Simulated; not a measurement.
The numbers below are computed, except where a source is named.
All-electron atom: Rf4+ in [Rn] 5f13.5 6d0.5 (fractional occupations, a model configuration).

Level of theory: Dirac Kohn-Sham, Wu-Cohen GGA, spin-unpolarised, spherical densities, point nucleus; open shells fill j = l - 1/2 first (a radial shooting solver on a logarithmic mesh with Libxc functionals).

Energy parts (Ry):
total: -77547.1236
kinetic: 104064.7873
electron-nucleus: -208405.5054
Hartree: 28000.1830
exchange-correlation: -1206.5885

Orbitals (lengths in bohr, moments of r in powers of bohr; r(max) is where P^2 peaks; r(90%) holds 90 % of the orbital's charge):
orbital  occ.  eigenvalue (Ry)      <r^2>    r(max)  r(90%)
1s1/2       2        -11599.20  0.0001799  0.006308  0.0211
2s1/2       2        -2277.986   0.002596   0.03963  0.0738
2p1/2       2        -2203.037   0.001733   0.02710  0.0632
2p3/2       4        -1673.052   0.002888   0.03777  0.0792
3s1/2       2        -598.7724    0.01697    0.1130   0.180
3p1/2       2        -565.1281    0.01505    0.1038   0.172
3p3/2       4        -439.1248    0.02106    0.1247   0.202
3d3/2       4        -389.3734    0.01555   0.09487   0.179
3d5/2       6        -366.0461    0.01710    0.1002   0.187
4s1/2       2        -165.3819    0.07694    0.2505   0.374
4p1/2       2        -149.7840    0.07567    0.2456   0.374
4p3/2       4        -114.9764     0.1007    0.2846   0.429
4d3/2       4        -91.35166    0.09714    0.2708   0.429
4d5/2       6        -85.35084     0.1046    0.2813   0.444
4f5/2       6        -54.22623    0.09260    0.2329   0.433
4f7/2       8        -52.52119    0.09596    0.2374   0.440
5s1/2       2        -41.52818     0.3082    0.5054   0.739
5p1/2       2        -34.96947     0.3262    0.5143   0.765
5p3/2       4        -25.62415     0.4345    0.5904   0.883
5d3/2       4        -16.27533     0.5134    0.6195   0.974
5d5/2       6        -14.91346     0.5561    0.6426    1.01
5f5/2       6         -4.42038     0.9869    0.7333    1.42
5f7/2     7.5         -4.19487      1.045    0.7487    1.46
6s1/2       2         -8.67070      1.430     1.044    1.60
6p1/2       2         -6.61289      1.721     1.119    1.77
6p3/2       4         -5.01910      2.447     1.327    2.12
6d3/2     0.5         -2.78354      4.296     1.673    2.86
6d5/2       0         -2.65394      4.688     1.752    2.99

The highest occupied level is 6d3/2 at -37.872 eV. The density falls to 0.001 e/bohr^3 at r = 3.17 bohr. Summed over all electrons, <r^2> = 43.78 bohr^2, which gives a Langevin (diamagnetic) susceptibility term of -34.7 x 10^-6 cm^3/mol.

Run on one thread of a shared host, so times are rough (Arm Neoverse N1): 0.32 s of CPU time, 0.32 s wall, 15 iterations on 2516 mesh points.
